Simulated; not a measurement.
Pa4+, 87 electrons, occupied as [Rn] 5f1 (the NIST ground configuration).

Calculated with a radial shooting solver on a logarithmic mesh with Libxc functionals: Dirac Kohn-Sham, Wu-Cohen GGA, spin-unpolarised, spherical densities, finite nucleus; open shells are shared between the two j in proportion to 2j + 1; Fermi nuclear charge, rms radius 5.6995 fm.

Energy parts (hartree):
| part | energy |
|---|---|
| total | -27282.3222 |
| kinetic | 33174.4911 |
| electron-nucleus | -70071.2427 |
| Hartree | 10080.4985 |
| exchange-correlation | -466.0691 |

Orbitals (lengths in bohr, moments of r in powers of bohr):
| orbital | occ. | eigenvalue (hartree) | <r^2> | <r> | small-component weight |
|---|---|---|---|---|---|
| 1s1/2 | 2 | -4140.110 | 0.0002703 | 0.01388 | 1.24e-01 |
| 2s1/2 | 2 | -771.1970 | 0.003989 | 0.05751 | 2.92e-02 |
| 2p1/2 | 2 | -744.2293 | 0.002751 | 0.04660 | 2.93e-02 |
| 2p3/2 | 4 | -611.0081 | 0.003918 | 0.05669 | 2.49e-02 |
| 3s1/2 | 2 | -194.9689 | 0.02579 | 0.1497 | 1.00e-02 |
| 3p1/2 | 2 | -182.5334 | 0.02317 | 0.1406 | 9.96e-03 |
| 3p3/2 | 4 | -151.9322 | 0.02932 | 0.1588 | 8.66e-03 |
| 3d3/2 | 4 | -131.8519 | 0.02203 | 0.1370 | 8.56e-03 |
| 3d5/2 | 6 | -125.6052 | 0.02367 | 0.1424 | 8.23e-03 |
| 4s1/2 | 2 | -50.33166 | 0.1200 | 0.3258 | 3.61e-03 |
| 4p1/2 | 2 | -44.71494 | 0.1198 | 0.3242 | 3.51e-03 |
| 4p3/2 | 4 | -36.78049 | 0.1477 | 0.3605 | 3.01e-03 |
| 4d3/2 | 4 | -27.72847 | 0.1476 | 0.3579 | 2.80e-03 |
| 4d5/2 | 6 | -26.26441 | 0.1566 | 0.3688 | 2.68e-03 |
| 4f5/2 | 6 | -14.38010 | 0.1518 | 0.3596 | 2.34e-03 |
| 4f7/2 | 8 | -14.00265 | 0.1563 | 0.3651 | 2.29e-03 |
| 5s1/2 | 2 | -12.15928 | 0.5207 | 0.6825 | 1.15e-03 |
| 5p1/2 | 2 | -9.99239 | 0.5674 | 0.7108 | 1.05e-03 |
| 5p3/2 | 4 | -8.13871 | 0.6996 | 0.7896 | 8.85e-04 |
| 5d3/2 | 4 | -4.94797 | 0.8947 | 0.8878 | 6.98e-04 |
| 5d5/2 | 6 | -4.67288 | 0.9517 | 0.9156 | 6.61e-04 |
| 5f5/2 | 0.428571 | -1.40612 | 2.250 | 1.376 | 3.07e-04 |
| 5f7/2 | 0.571429 | -1.37479 | 2.336 | 1.402 | 2.96e-04 |
| 6s1/2 | 2 | -2.97766 | 2.442 | 1.481 | 2.90e-04 |
| 6p1/2 | 2 | -2.33162 | 2.973 | 1.632 | 2.39e-04 |
| 6p3/2 | 4 | -1.99457 | 3.696 | 1.821 | 1.95e-04 |
| 6d3/2 | 0 | -1.19924 | 6.180 | 2.347 | 1.19e-04 |
| 6d5/2 | 0 | -1.16272 | 6.533 | 2.413 | 1.13e-04 |
| 7s1/2 | 0 | -1.08878 | 10.65 | 3.101 | 7.96e-05 |
| 7p1/2 | 0 | -0.89828 | 13.41 | 3.479 | 6.52e-05 |
| 7p3/2 | 0 | -0.81740 | 15.82 | 3.780 | 5.70e-05 |

The highest occupied level is 5f7/2 at -37.410 eV. The electron density at the nucleus is 5.719e+06 e/bohr^3.

Run time: the run behind this took 0.29 s of wall time on one thread (processor not recorded).
